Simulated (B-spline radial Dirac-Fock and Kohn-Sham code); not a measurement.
Model: Dirac-Fock ΔSCF + Breit + QED. Program: a radial B-spline solver. Correlation and solid-state effects are left out.

**Question.** An atom or ion in its tabulated ground configuration has these computed binding energies (the last is its least bound level). Which is it?

```
level  binding energy (eV)
   1s              70486.1
   2s              17003.3
   2p              15961.4
```

**Answer.** Lu⁶⁵⁺: Z = 71 with 6 electrons, [He] 2s2 2p2. The hydrogen-like estimate √(E/Ry) = 72.0 for the K level lies 1.0 above Z (screening lowers it, relativity raises it); the outermost level, at 15961.4 eV, fixes the charge.

**Question.** An atom or ion in its tabulated ground configuration has these computed binding energies (the last is its least bound level). Which is it?

```csv
level,binding energy (eV)
2s,20278.4
2p1/2,19538.0
4s,2613.3
4p1/2,2464.8
4d3/2,2028.1
4d5/2,1988.9
4f,1711.6
```

**Answer.** Fr³⁹⁺: Z = 87 with 48 electrons, [Kr] 4d10 4f2.
